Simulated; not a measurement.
Results of a calculation; reference values are marked as such.
Sn4+, 46 electrons, occupied as [Kr] 4d10.

Level of theory: Dirac Kohn-Sham, HCTH/407, spin-unpolarised, spherical densities, point nucleus (a radial shooting solver on a logarithmic mesh with Libxc functionals).

Energy parts (eV):
total: -168153.149
kinetic: 177044.146
electron-nucleus: -406186.685
Hartree: 65568.450
exchange-correlation: -4579.061

Orbitals (lengths in bohr, moments of r in powers of bohr):
\begin{tabular}{lrrr}
orbital & occ. & eigenvalue (eV) & <r^2> \\ \hline
1s1/2 & 2 & -29029.92 & 0.001144 \\
2s1/2 & 2 & -4423.812 & 0.01851 \\
2p1/2 & 2 & -4137.361 & 0.01375 \\
2p3/2 & 4 & -3906.703 & 0.01506 \\
3s1/2 & 2 & -889.6344 & 0.1314 \\
3p1/2 & 2 & -772.9716 & 0.1262 \\
3p3/2 & 4 & -730.7398 & 0.1347 \\
3d3/2 & 4 & -524.2569 & 0.1155 \\
3d5/2 & 6 & -515.5115 & 0.1180 \\
4s1/2 & 2 & -177.2618 & 0.7549 \\
4p1/2 & 2 & -138.3226 & 0.8476 \\
4p3/2 & 4 & -130.7019 & 0.9048 \\
4d3/2 & 4 & -69.2016 & 1.305 \\
4d5/2 & 6 & -68.1071 & 1.334 \\
\end{tabular}

The highest occupied level is 4d5/2 at -68.107 eV. The density falls to 0.001 e/bohr^3 at r = 2.76 bohr.

Timing: the calculation behind this took 0.16 s (wall time) on one thread (processor not recorded).
